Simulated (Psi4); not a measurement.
disilylmethane (CH8Si2), singlet, geometry from GFN2-xTB, with bond 10-3 at 3.0 times its length.

Here is a job for Psi4.
```
memory 2 GB

molecule mol {
0 1
Si    1.469501    0.675243   -0.004315
C     0.249959   -0.773362   -0.140745
Si   -1.582865   -0.324499    0.068147
H     2.839701    0.182994   -0.185178
H     1.181014    1.668952   -1.040543
H     1.358676    1.297376    1.316715
H     0.513805   -1.524899    0.604684
H     0.384534   -1.254531   -1.110514
H    -1.982528    0.632796   -0.965442
H    -2.248867    1.432660    4.039154
H    -2.402995   -1.534148   -0.060719
}

set {
  basis 6-31g*
  reference rhf
  stability_analysis check
  scf_type pk
}

energy('scf')
print_variables()
```

Problem. What does this run give for the total energy, dipole moment, number of basis functions, nuclear repulsion energy?

Solution. 
```
Item                              Value
-------------------------  ------------
total energy               -620.0823 Eh
dipole moment                    5.35 D
number of basis functions            69
nuclear repulsion energy    145.3063 Eh
```

The energy and dipole are those of the closed-shell RHF state. With the Si–H bond this far stretched, RHF keeps both electrons of the bond in one orbital and mixes in too much ionic character, so the energy is too high and the dipole isn't that of the true ground state, which is close to two radicals.
